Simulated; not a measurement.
The numbers below are computed, except where a source is named.
All-electron atom: the nitrogen ion N3+ in 1s1 2s2 3d1 (not the ground configuration).

Code: a radial shooting solver on a logarithmic mesh with Libxc functionals. Model: Dirac Kohn-Sham, exchange-only PBE, spin-unpolarised, spherical densities, finite nucleus; open shells fill j = l - 1/2 first; Fermi nuclear charge, rms radius 2.5582 fm.

Energy parts (eV):
total: -919.222
kinetic: 920.438
electron-nucleus: -1978.632
Hartree: 222.826
exchange: -83.854

Orbitals (lengths in bohr, moments of r in powers of bohr):
orbital,occ.,eigenvalue (eV),<r^4>
1s1/2,1,-528.9720,0.01054
2s1/2,2,-84.5118,2.250
3d3/2,1,-20.8511,79.35
3d5/2,0,-20.8488,79.39

The highest occupied level is 3d3/2 at -20.851 eV. The density falls to 0.001 e/bohr^3 at r = 3.57 bohr.

Cost: the calculation behind this took 0.04 s (wall time) on one thread (processor not recorded).
